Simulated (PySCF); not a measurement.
One elementary step

Start structure (CH₃BClF, singlet), relaxed at PBE0-D4/def2-TZVP:

```
atom    x (Å)    y (Å)    z (Å)
  B1  -0.3826  -0.6025  -0.4009
 Cl2   0.1636  -0.9914  -2.0291
  C3   0.2815   0.5247   0.4355
  H4   1.3354   0.2853   0.6090
  F5  -1.3809  -1.3258   0.0683
  H6  -0.2079   0.6718   1.3989
  H7   0.2761   1.4673  -0.1185
```

The step: CH₃BClF ([CH3][B]([F])[Cl]) → CH₂BF ([CH2][B][F]) + HCl; bonds formed: Cl2–H4; bonds broken: B1–Cl2, C3–H4. Computed with PySCF 2.14 with density fitting (its default auxiliary sets; JK sets also for MP2 and CCSD(T)) (basis: def2-TZVPP and def2-QZVPP); correlated methods freeze the cores. Extrapolation: Hartree–Fock as exp(−7.88 √X), correlation as X^−2.97. Energies below are by CCSD(T) at an estimated basis limit (MP2 extrapolated from triple and quadruple zeta, plus CCSD(T) − MP2 in triple zeta).

Q: What are the electronic barrier and the energy of the step, from the start structure to the end structure? (An estimate is asked for; the value comes from the calculation.)

A: Computed: Barrier 349.3 kJ/mol; step energy 314.8 kJ/mol (uphill); reverse barrier, their difference, 34.6 kJ/mol. Barrier and step energy count from the start structure, the reverse barrier from the end structure.

The saddle point: One imaginary mode of 384i cm⁻¹.
```csv
pair,start (Å),saddle (Å),end (Å)
Cl2–H4,3.16,1.38,1.32
B1–Cl2,1.76,2.37,3.70
C3–H4,1.09,1.86,2.05
```

Zero-point energy (harmonic, PBE0-D4): ZPE is 116.7 kJ/mol at the start and 98.6 kJ/mol at the saddle, so the barrier goes from 349.3 to 331.2 kJ/mol.

No T1 diagnostic of these runs exceeds 0.013.

Labels in which every atom is bracketed show which atoms are joined, not bond orders.

For scale, one of the runs: CCSD(T)/def2-TZVPP, 177 basis functions, launched by `OMP_NUM_THREADS=4 python run.py`. Time: 4.2 min of wall clock on 4 CPU threads of an Arm Neoverse V1; the host was shared. Peak host memory: 1.8 GiB.
